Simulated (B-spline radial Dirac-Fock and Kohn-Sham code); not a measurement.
**Atomic SCF run for Rn**

ΔSCF core binding energies without Breit or QED terms, calculated with a radial atomic solver. Keys: rel is the Hamiltonian (dirac, or spin-free x2c and nr, where L3 and M5 stand for the whole 2p and 3d shells), method is hf or an exchange,correlation pair (spin-unpolarised, also for the hole states), nuc the nuclear model, radius_factor scales its radius, rmax is the box in bohr, h the logarithmic mesh step, order the B-spline order, points the quadrature points per cell, c_factor scales the speed of light, and damp, ndamp, maxit and tol steer the iteration. The run stops when the commutator error falls below 10·tol·max(1, Z/10), or the numerical noise floor, and the energy has settled to about 1e-8 Ha; the virial ratio is −V/T.

Input (task.json):

```json
{"items": [{"Z": 86, "q": 0, "cfg": [[1, 0, 2], [2, 0, 2], [2, 1, 6], [3, 0, 2], [3, 1, 6], [3, 2, 10], [4, 0, 2], [4, 1, 6], [4, 2, 10], [4, 3, 14], [5, 0, 2], [5, 1, 6], [5, 2, 10], [6, 0, 2], [6, 1, 6]], "A": 222, "rrms": 5.6915, "do": "settings", "holes": ["K", "L3", "M5"],
  "settings": [{"rel": "dirac", "method": "rpbe,pbe", "nuc": "fermi", "radius_factor": 1.0, "rmax": 45.0, "h": 0.3, "order": 8, "points": 10, "c_factor": 1.0, "maxit": 60, "damp": 0.5, "ndamp": 3, "tol": 1e-08}]}]}
```

Command: `python xray2_run.py task.json out`

Ground-state iterations:

```
iter   energy (Ha)        error
   1   -23611.57981724  3.40e+00
   2   -23612.09731176  2.29e-01
   3   -23612.60200244  4.68e-02
   4   -23612.61016843  2.21e-02
   5   -23612.61043778  3.12e-03
   6   -23612.61049245  2.22e-03
   7   -23612.61053274  1.59e-04
   8   -23612.61053346  7.67e-05
   9   -23612.61053362  4.60e-06
  10   -23612.61053362  4.26e-07
```

The ground state converged in 10 iterations, with total energy -23612.61053 Ha, virial ratio 1.84417 and highest orbital energy -6.75 eV. ΔSCF binding energies: K (1s) 99051.2 eV, L3 (2p3/2) 14611.7 eV, M5 (3d5/2) 2873.5 eV.
